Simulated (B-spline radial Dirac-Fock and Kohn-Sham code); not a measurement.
**Binding energies of Ra⁴⁸⁺**

System: radium as Ra⁴⁸⁺, configuration 1s2 2s2 2p6 3s2 3p6 3d10 4s2 4p6 4d4; nuclear rms radius 5.7211 fm (A = 226).

Level of theory: Dirac-Fock (average of configuration) total-energy differences with a finite nucleus, the Breit interaction including its frequency dependence, and self-energy and vacuum-polarisation corrections; a radial atomic solver. No correlation. Energies are counted from the vacuum level.

All terms are in eV, carry their sign (relaxation lowers the binding energy) and add up to the binding energy; ⟨r⟩ is the mean radius of the orbital in the initial state.

| subshell | −ε (Koopmans) | relaxation | Breit | QED | binding energy | ⟨r⟩ (bohr) |
| --- | --- | --- | --- | --- | --- | --- |
| K | 107041.8 | -66.92 | -413.62 | -218.75 | 106342.5 | 0.015 |
| L1 | 21781.8 | -27.82 | -51.27 | -35.20 | 21667.5 | 0.060 |
| L2 | 21034.0 | -33.02 | -83.51 | -2.04 | 20915.5 | 0.049 |
| L3 | 17952.7 | -28.07 | -46.67 | -4.36 | 17873.6 | 0.059 |
| M1 | 7204.8 | -7.39 | -10.89 | -8.48 | 7178.0 | 0.155 |
| M2 | 6872.8 | -8.38 | -17.68 | -0.74 | 6846.0 | 0.146 |
| M3 | 6144.6 | -6.89 | -9.53 | -1.20 | 6127.0 | 0.163 |
| M4 | 5622.9 | -9.08 | -8.05 | 0.60 | 5606.3 | 0.141 |
| M5 | 5472.5 | -8.47 | -5.48 | 0.22 | 5458.8 | 0.146 |
| N1 | 3275.9 | -1.15 | -3.43 | -2.68 | 3268.6 | 0.316 |
| N2 | 3120.6 | -1.27 | -5.42 | -0.22 | 3113.7 | 0.312 |
| N3 | 2888.7 | -1.04 | -2.88 | -0.38 | 2884.4 | 0.337 |
| N4,5 | 2636.7 | -1.13 | -1.79 | 0.11 | 2633.9 | 0.331 |

For the deepest level, K (1s), the Breit terms make up -0.389 % of the binding energy, QED -0.206 % and orbital relaxation -0.063 %.

Spin-orbit splittings: 2p 3041.9 eV, 3p 719.1 eV, 3d 147.5 eV, 4p 229.3 eV.

Going to the tabulated ground configuration of the next ion removes an electron from N4,5 (4d), computed at 2633.9 eV. NIST lists 2662 ± 4 eV as the ionisation energy of this species (theoretical), +28.09 eV from the computed value. Where a p, d or f shell is open in either ion the computed value averages over both j values and all terms, while the table refers to the lowest levels; that difference holds spin-orbit splitting (largest in heavy or highly charged ions), term energies where several electrons share open shells, and correlation, and it can reach 10 % or more.
